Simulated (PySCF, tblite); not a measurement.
Isomers of C5H11O2Si (doublet state), one GFN2-xTB conformer each. Single-point energies are computed at B3LYP/pcH-1 (PySCF, gas phase, no added dispersion term), electronic only. GFN2-xTB treats the open shell by occupation alone, and not every SCF solution was tested for stability.

**Question.** Rank them by B3LYP/pcH-1 energy, lowest first (kcal/mol).
A. `[CH3:1][O:2][C@H:3]([CH3:4])[CH2:5][SiH:6][CH:7]=[O:8]` (doublet state) with C1–O2–C3–C4 -87°, O2–C3–C5–Si6 -31°, C3–C5–Si6–C7 -62°, C5–Si6–C7–O8 5°
B. `[CH3:1][CH2:2]/[C:3](=[C:4]/[O:5][CH3:6])[O:7][SiH3:8]` (doublet state) with C1–C2–C3–C4 87°, C3–C4–O5–C6 -34°, C2–C3–O7–Si8 37°
C. `[CH3:1][CH:2][C@@:3]1([CH3:4])[CH2:5][O:6][SiH2:7][O:8]1` (doublet state) with C1–C2–C3–C4 173°, C2–C3–C5–O6 103°, C3–C5–O6–Si7 15°, C5–O6–Si7–O8 -8°, O6–Si7–O8–C3 -3°
D. `[CH2:1][CH2:2][C@@:3]1([CH3:4])[CH2:5][O:6][SiH2:7][O:8]1` (doublet state) with H–C1–C2–C3 115° and -61°, C1–C2–C3–C4 -176°, C2–C3–C5–O6 138°, C3–C5–O6–Si7 -17°, C5–O6–Si7–O8 9°, O6–Si7–O8–C3 4°

**Answer.** C (0.0), D (3.4), A (46.6), B (60.5).

Neighbours under 5.0 kcal/mol apart (C[CH][C@@]1(C)CO[SiH2]O1 and [CH2]C[C@@]1(C)CO[SiH2]O1) can change places with a better method, another conformer or zero-point energy. GFN2-xTB itself gives, in the same order: 0.0, 5.1, 79.3, 55.2. Both levels put the same isomer lowest; measured from each level's own lowest isomer, the values differ by up to 32.7 kcal/mol (CO[C@H](C)C[SiH]C=O: 79.3 against 46.6).

**Question.** What happens when harmonic zero-point energies from GFN2-xTB frequencies are added?

**Answer.** 
```csv
SMILES,ZPE (kcal/mol),electronic (kcal/mol),with ZPE (kcal/mol)
C[CH][C@@]1(C)CO[SiH2]O1,93.0,0.0,0.0
[CH2]C[C@@]1(C)CO[SiH2]O1,92.9,3.4,3.3
CO[C@H](C)C[SiH]C=O,93.7,46.6,47.4
CC/C(=[C]/OC)O[SiH3],90.6,60.5,58.1
```

The zero-point energies span 3.1 kcal/mol. The order is unchanged.

Wall-clock times with 19 atoms in the input: PySCF (4 runs), 1.9 to 3.5 min each. They ran on one thread of various Arm Neoverse processors. The times give a sense of scale. The hosts were shared, so the times are rough.
